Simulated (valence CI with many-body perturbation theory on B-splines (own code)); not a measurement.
**Level structure of No LXXII**

Method: valence CI with perturbative core correlation (CI+MBPT): three valence electrons over a frozen Dirac-Fock core [Ar] 3d10, a basis of 9 s, 9 p, 8 d, 6 f, 3 g, 1 h functions for each j, with the one-electron correlation potential Σ1, the two-electron term Σ2, the three-electron term Σ3, Breit, model QED; selected CI, second order for the rest, scaled by the run's own slope (own B-spline code, finite nucleus).

The last digits are not significant, and no measured levels were compared; by estimate large intervals hold to a few tenths of a per cent, small ones and those within an open d or f shell to about a per cent.

Levels 1 to 33 of 33, with energies above the lowest level, (4s^2 4p1/2) J=1/2. "Leading %" is the weight of the configuration and term that name the level; weights of strongly mixed levels are sums over their largest components and can fall short, so below about 35 % the name and the second component can differ from the true leading terms, or belong to a minority configuration. In the jj column 3d3/2^4 stands for four electrons in 3d with j = 3/2. Lifetimes count E1, E2, E3, M1 and M2 decay at the calculated energies, and are blank where another channel may lead or the interval is too uncertain; long ones can be off by a factor of two.

```csv
No.,Configuration,Term,J,E (Ry),Leading %,Second component,Lifetime,Leading jj
1,4s²4p,²P°,1/2,0.00,100,,,4s^2 4p1/2 (100 %)
2,4s4p²,⁴P,1/2,13.21,48,32 % 4s4p² ²S,10.2 ps,4s 4p1/2^2 (100 %)
3,4s²4p,²P°,3/2,41.15,100,,438 ps,4s^2 4p3/2 (100 %)
4,4s4p²,⁴P,3/2,52.66,88,10 % 4s4p² ²D,8.15 ps,4s 4p1/2 4p3/2 (100 %)
5,4s4p²,²D,5/2,53.70,64,35 % 4s4p² ⁴P,23.7 ps,4s 4p1/2 4p3/2 (99 %)
6,4s4p²,²D,3/2,55.01,55,37 % 4s4p² ²P,141 fs,4s 4p1/2 4p3/2 (95 %)
7,4s4p²,²P,1/2,55.21,68,32 % 4s4p² ⁴P,80.4 fs,4s 4p1/2 4p3/2 (100 %)
8,4s²4d,²D,3/2,60.84,95,,60.4 fs,4s^2 4d3/2 (95 %)
9,4p³,²P°,3/2,68.13,46,26 % 4p³ ²D°,200 fs,4p1/2^2 4p3/2 (94 %)
10,4s²4d,²D,5/2,68.62,99,,704 fs,4s^2 4d5/2 (99 %)
11,4s4p4d,⁴F°,3/2,71.34,76,18 % 4s4p4d ²D°,1.89 ps,4s 4p1/2 4d3/2 (98 %)
12,4s4p4d,⁴F°,5/2,72.34,39,35 % 4s4p4d ²F°,9.23 ps,4s 4p1/2 4d3/2 (99 %)
13,4s4p4d,⁴D°,1/2,73.85,53,40 % 4s4p4d ²P°,65.4 fs,4s 4p1/2 4d3/2 (100 %)
14,4s4p4d,²P°,3/2,74.16,31,28 % 4s4p4d ⁴D°,53.6 fs,4s 4p1/2 4d3/2 (96 %)
15,4s4p4d,⁴P°,5/2,80.26,39,31 % 4s4p4d ⁴D°,729 fs,4s 4p1/2 4d5/2 (100 %)
16,4s4p4d,²F°,7/2,81.08,40,37 % 4s4p4d ⁴F°,851 fs,4s 4p1/2 4d5/2 (99 %)
17,4s4p4d,²F°,5/2,81.75,51,23 % 4s4p4d ²D°,770 fs,4s 4p1/2 4d5/2 (99 %)
18,4s4p4d,²P°,3/2,81.93,39,32 % 4s4p4d ²D°,483 fs,4s 4p1/2 4d5/2 (97 %)
19,4p²4d,²D,3/2,86.44,43,32 % 4p²4d ⁴F,2.95 ps,4p1/2^2 4d3/2 (99 %)
20,4s²4f,²F°,5/2,88.47,99,,1.11 ps,4s^2 4f5/2 (99 %)
21,4s²4f,²F°,7/2,91.04,98,,1.74 ps,4s^2 4f7/2 (98 %)
22,4s4p²,⁴P,5/2,94.34,64,35 % 4s4p² ²D,323 fs,4s 4p3/2^2 (99 %)
23,4p²4d,²D,5/2,95.21,35,18 % 4p²4d ⁴D,739 fs,4p1/2^2 4d5/2 (97 %)
24,4s4p²,²S,1/2,96.31,67,20 % 4s4p² ⁴P,112 fs,4s 4p3/2^2 (100 %)
25,4s4p²,²P,3/2,96.64,58,32 % 4s4p² ²D,54.8 fs,4s 4p3/2^2 (99 %)
26,4s4p4f,⁴G,5/2,99.99,67,12 % 4s4p4f ⁴F,931 fs,4s 4p1/2 4f5/2 (99 %)
27,4s4p4f,⁴G,7/2,100.84,38,28 % 4s4p4f ²G,1.03 ps,4s 4p1/2 4f5/2 (98 %)
28,4s4p4f,²D,5/2,101.38,30,24 % 4s4p4f ²F,986 fs,4s 4p1/2 4f5/2 (98 %)
29,4s4p4f,⁴F,3/2,101.44,48,40 % 4s4p4f ²D,771 fs,4s 4p1/2 4f5/2 (99 %)
30,4s4p4f,⁴D,7/2,102.75,38,27 % 4s4p4f ⁴F,1.89 ps,4s 4p1/2 4f7/2 (99 %)
31,4s4p4f,²G,9/2,103.62,41,32 % 4s4p4f ⁴G,2.05 ps,4s 4p1/2 4f7/2 (100 %)
32,4s4p4f,²G,7/2,103.90,44,27 % 4s4p4f ²F,1.74 ps,4s 4p1/2 4f7/2 (99 %)
33,4s4p4f,²D,5/2,104.09,42,30 % 4s4p4f ²F,1.36 ps,4s 4p1/2 4f7/2 (96 %)
```

The ionisation energy to 4s² ¹S0 of the next ion comes out as 5853.9 eV (NIST: 5850 ± 60 eV (theoretical)). All 33 levels together are meant to be complete up to 107.77 Ry.

Timing: the calculation behind this needed 35 s of wall time on one thread of Arm Neoverse V1. The host was shared with other jobs.
